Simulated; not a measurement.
Spin polarisation of the 3d5 shell in the manganese ion Mn+. Start: [Ar] 3d(up 2.5, down 2.5) 4s(up 0.5, down 0.5); electrons of 3d are moved from spin down to spin up, other shells keep equal spins. All-electron calculation, non-relativistic Kohn-Sham, TPSS, spin-polarised, spherical densities, point nucleus; meta-GGA in the generalised Kohn-Sham scheme. Program: a radial shooting solver on a logarithmic mesh with Libxc functionals.

moment (Bohr magnetons),E - E(0) (eV),e(3d up) (eV),e(3d down) (eV),4s down minus up (eV),3p down minus up (eV)
0,0.000,-14.976,-14.976,0.000,0.000
1,-0.245,-15.432,-14.453,0.299,1.074
2,-0.978,-15.819,-13.862,0.599,2.150
3,-2.202,-16.137,-13.198,0.901,3.228
4,-3.918,-16.380,-12.457,1.202,4.308
5,-6.124,-16.535,-11.635,1.487,5.391

At moment 5 the spin-polarisation energy is -6.124 eV and the 3d exchange splitting 4.900 eV, that is 0.980 eV per Bohr magneton; E = -I m^2/4 would give I = 0.980 eV.

Cost: 6 timed runs behind this needed 0.17 to 0.18 s of wall time each (median 0.17 s), on one thread (processor not recorded).
